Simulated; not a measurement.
A set of 12 reactions (substitution), with CCSD(T)/CBS values in kJ/mol:

```csv
reaction,ΔE
`[CH3][Sb]([CH3])[SiH3]` + `N=C(N)O` → `CNC(=N)O` + `[CH3][SbH][SiH3]`,48.1
`[SiH3]CC=S` + `N[SiH3]` → `[SiH3]NC=S` + `C[SiH3]`,-38.9
`C[O][W](=[NH])(=[NH])[OH]` + `[SH][SnH]([Cl])[Cl]` → `C[S][SnH]([Cl])[Cl]` + `[NH]=[W](=[NH])([OH])[OH]`,-44.4
`C[BH][GaH][CH3]` + `[SiH3][SeH]` → `C[Se][SiH3]` + `C[BH][GaH2]`,40.6
`CC(C)CC(C)(C)C` + H₂S → `CC(C)(C)CS` + `CCC`,0.9
`C[Se][Hf]([Cl])([Cl])[Cl]` + `CC(O)(F)F` → `COC(C)(F)F` + `[Cl][Hf]([Cl])([Cl])[SeH]`,54.1
`C[Se][SiH2]Cl` + `OC1=NC1` → `COC1=NC1` + `Cl[SiH2][SeH]`,41.1
`CB(N)C[SiH3]` + `OCF` → `FCOC[SiH3]` + `CBN`,114.5
`CCCC(C)O` + H–F → `CC(O)CF` + `CC`,40.1
`CC(N)[SiH2]N` + `O[Si](F)(F)F` → `CO[Si](F)(F)F` + `NC[SiH2]N`,61.1
`CC1=C(Cl)C1` + H–F → `CC1=C(F)C1` + HCl,41.5
`[CH3][AlH][B](C)F` + `C[O][GeH]([OH])[OH]` → `C[O][GeH]([OH])[O]C` + `C[B](F)[AlH2]`,99.5
```

Gas-phase electronic energies from the program, PBE0-D4/def2-TZVP geometries. CCSD(T)/CBS is the MP2 limit (def2-TZVPP, def2-QZVPP) plus CCSD(T) − MP2 in def2-TZVPP, frozen cores. This one scheme is used for every species. Functionals use def2-TZVPP. B3LYP here is the variant with VWN-RPA as its local correlation; programs differ in this. Elements past krypton have def2 core potentials. For Ga, Ge, Hf, Sb, Se, Sn, W outer-core shells are correlated without core-valence functions, which leaves a few kJ/mol of doubt a bond. Scalar relativity is left out up to krypton. One conformer a species, not always the lowest.

(1) Give the mean, mean absolute and largest difference (level minus CCSD(T)/CBS, kJ/mol) for: PBE0-D4, ωB97X-V, ωB97M-V, B2PLYP, PBE, PBE0, B3LYP, HF/def2-TZVPP, MP2/def2-TZVPP, SCS-MP2/def2-TZVPP, MP2/def2-QZVPP, SCS-MP2/def2-QZVPP, MP2/CBS(def2), CCSD/CBS(def2). (Estimate.)

The largest T1 diagnostic in the set is 0.020, for `[NH]=[W](=[NH])([OH])[OH]` (customary mark 0.02).

CCSD(T)/CBS is a level of theory with its own doubt, and the functionals carry their triple-zeta basis error, so these figures describe this set and don't rank the functionals.

Results:

(1) Computed: 
```tsv
level	mean	mean absolute	largest
PBE0-D4	-4.1	4.7	-11.2
ωB97X-V	-7.5	8.4	-16.9
ωB97M-V	-4.7	5.0	-13.5
B2PLYP	-6.0	7.2	-18.2
PBE	-7.3	8.1	-21.5
PBE0	-5.8	6.6	-16.4
B3LYP	-10.4	12.2	-30.0
HF/def2-TZVPP	-14.1	16.9	-34.2
MP2/def2-TZVPP	3.5	4.0	9.1
SCS-MP2/def2-TZVPP	-1.4	2.8	5.9
MP2/def2-QZVPP	4.4	5.2	10.3
SCS-MP2/def2-QZVPP	-0.5	1.8	-3.3
MP2/CBS(def2)	5.1	6.4	12.9
CCSD/CBS(def2)	-1.2	1.5	-3.0
```

Wall-clock times of runs on species here (2 to 26 atoms): PBE0-D4/def2-TZVPP single point (47 runs), 0.15 to 67 s each on 2 to 6 threads, plus one NVIDIA H100 GPU for 4 of the runs; wB97M-V/def2-TZVPP single point (47 runs), 0.55 s to 2.6 min each on 2 to 6 threads, plus one NVIDIA H100 GPU for 4 of the runs; MP2/def2-QZVPP single point (39 runs), 4.3 to 92 s each on 2 to 6 threads, plus one NVIDIA H100 GPU for 6 of the runs; PBE0-D4/def2-TZVP vibrational analysis (33 runs), 1.2 s to 6.4 min each on 2 to 4 threads, plus one NVIDIA H100 GPU for one of the runs. They ran on various AMD EPYC, Arm Neoverse and Intel Xeon processors (where recorded). Some hosts and some GPUs were shared, so the times are rough. The program was a development build.
